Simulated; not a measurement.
Values are calculated unless marked as measured or tabulated.
Problem. Species: the polonium ion Po+. Configuration: [Xe] 4f14 5d9 6s2 6p4 (not the ground configuration). Level of theory: Dirac Kohn-Sham, PBE, spin-unpolarised, spherical densities, point nucleus; open shells are shared between the two j in proportion to 2j + 1 (a radial shooting solver on a logarithmic mesh with Libxc functionals). Some entries of the table are withheld. Estimate them.

orbital     occ.  eigenvalue (eV)  r(max) (bohr)
1s1/2          2              (1)       0.009468
2s1/2          2        -16804.77        0.05545
2p1/2          2        -16150.78        0.04041
2p3/2          4        -13693.76        0.04836
3s1/2          2        -4089.375         0.1561
3p1/2          2        -3794.218         0.1452
3p3/2          4        -3242.150         0.1612
3d3/2          4        -2761.510            (2)
3d5/2          6        -2644.972            (3)
4s1/2          2        -962.5735         0.3500
4p1/2          2        -833.7423         0.3472
4p3/2          4        -696.7678         0.3793
4d3/2          4        -488.0023         0.3696
4d5/2          6        -462.4499         0.3793
4f5/2          6        -190.9409            (4)
5s1/2          2        -185.8701         0.7533
4f7/2          8        -184.9587            (5)
5p1/2          2              (6)         0.7859
5p3/2          4              (7)         0.8602
5d3/2        3.6         -48.4716         0.9748
5d5/2        5.4         -44.8802          1.003
6s1/2          2         -27.0544          1.745
6p1/2    1.33333         -16.6058          1.995
6p3/2    2.66667         -13.4344          2.234

Solution. 
(1) 1s1/2 eigenvalue (eV): -93129.66
(2) 3d3/2 r(max) (bohr): 0.1250
(3) 3d5/2 r(max) (bohr): 0.1293
(4) 4f5/2 r(max) (bohr): 0.3325
(5) 4f7/2 r(max) (bohr): 0.3369
(6) 5p1/2 eigenvalue (eV): -140.3984
(7) 5p3/2 eigenvalue (eV): -112.9549

Timing: the run behind this took 0.17 s of wall time on one thread (processor not recorded).
